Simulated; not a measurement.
Ionisation ladder of actinium, from Ac to Ac21+. Each ion is in the ground configuration listed by NIST, and IE = E(next ion) - E(this ion). All-electron calculation, non-relativistic Kohn-Sham, TPSS, spin-polarised, spherical densities, point nucleus; open shells are filled with parallel spins first (spin-orbit coupling, left out, can overturn this in heavy ions); meta-GGA in the generalised Kohn-Sham scheme; relativity is left out, which matters for an element this heavy. Program: a radial shooting solver on a logarithmic mesh with Libxc functionals.

| species | configuration | E (hartree) | IE, Delta-SCF (eV) | -e(HOMO) (eV) | HOMO | <r> HOMO (bohr) | IE, NIST (eV) | kind | error (eV) |
|---|---|---|---|---|---|---|---|---|---|
| Ac | [Rn] 6d1 7s2 | -23725.6408 | 6.837 | 3.145 | 7s down | 4.97 | 5.380 | exp. | +1.457 |
| Ac+ | [Rn] 7s2 | -23725.3895 | 10.545 | 8.407 | 7s | 4.36 | 11.75 | semi-emp. | -1.205 |
| Ac2+ | [Rn] 7s1 | -23725.0020 | 15.740 | 13.461 | 7s up | 4.08 | 17.44 | semi-emp. | -1.696 |
| Ac3+ | [Rn] | -23724.4235 | 45.873 | 40.683 | 6p | 1.98 | 45 | semi-emp. | +1.073 |
| Ac4+ | [Hg] 6p5 | -23722.7377 | 56.435 | 51.115 | 6p down | 1.93 | 55 | theory | +1.435 |
| Ac5+ | [Hg] 6p4 | -23720.6638 | 67.118 | 61.777 | 6p down | 1.88 | 67 | theory | +0.118 |
| Ac6+ | [Hg] 6p3 | -23718.1972 | 81.785 | 75.960 | 6p up | 1.83 | 79 | theory | +2.785 |
| Ac7+ | [Hg] 6p2 | -23715.1917 | 93.527 | 87.638 | 6p up | 1.80 | 99 | theory | -5.373 |
| Ac8+ | [Hg] 6p1 | -23711.7546 | 105.27 | 99.419 | 6p up | 1.76 | 114 | theory | -8.6 |
| Ac9+ | [Hg] | -23707.8862 | 132.86 | 126.48 | 6s | 1.61 | 144 | theory | -11.0 |
| Ac10+ | [Xe] 4f14 5d10 6s1 | -23703.0038 | 147.44 | 140.91 | 6s up | 1.58 | 161 | theory | -13.7 |
| Ac11+ | [Xe] 4f14 5d10 | -23697.5855 | 238.95 | 227.49 | 5d | 0.924 | 233 | theory | +6.0 |
| Ac12+ | [Xe] 4f14 5d9 | -23688.8042 | 262.15 | 250.49 | 5d down | 0.911 | 255 | theory | +7.2 |
| Ac13+ | [Xe] 4f14 5d8 | -23679.1703 | 285.73 | 273.88 | 5d down | 0.900 | 279 | theory | +6.7 |
| Ac14+ | [Xe] 4f14 5d7 | -23668.6698 | 309.65 | 297.64 | 5d down | 0.888 | 305 | theory | +4.7 |
| Ac15+ | [Xe] 4f14 5d6 | -23657.2903 | 333.87 | 321.72 | 5d down | 0.878 | 330 | theory | +3.9 |
| Ac16+ | [Xe] 4f14 5d5 | -23645.0208 | 365.72 | 353.03 | 5d up | 0.865 | 355 | theory | +10.7 |
| Ac17+ | [Xe] 4f14 5d4 | -23631.5808 | 391.34 | 378.47 | 5d up | 0.856 | 390 | theory | +1.3 |
| Ac18+ | [Xe] 4f14 5d3 | -23617.1995 | 417.26 | 404.25 | 5d up | 0.846 | 416 | theory | +1.3 |
| Ac19+ | [Xe] 4f14 5d2 | -23601.8655 | 443.46 | 430.32 | 5d up | 0.837 | 444 | theory | -0.5 |
| Ac20+ | [Xe] 4f14 5d1 | -23585.5686 | 469.90 | 456.64 | 5d up | 0.828 | 470 | theory | -0.1 |
| Ac21+ | [Xe] 4f14 | -23568.3003 | 585.28 | 571.19 | 5p | 0.771 | 610 | theory | -24.7 |

Reference values: NIST Atomic Spectra Database (exp. = measured, semi-emp. = semi-empirical, theory = theoretical value adopted there). Errors are taken from the NIST values before rounding. The ionisation energy per charge of the ion left behind rises most, in proportion, at Ac3+ ([Rn]), from 5.247 to 11.468 eV. Against the entries that are not theoretical the mean signed error is +2.4 % and the largest +27.1 %. Relativity is left out here, which matters for elements this heavy. Open shells are spherical and high-spin; term and fine-structure splittings are not resolved.

Run times: 23 timed runs behind this took 0.19 to 3.9 s of wall time each (median 0.23 s), on one thread (processor not recorded).
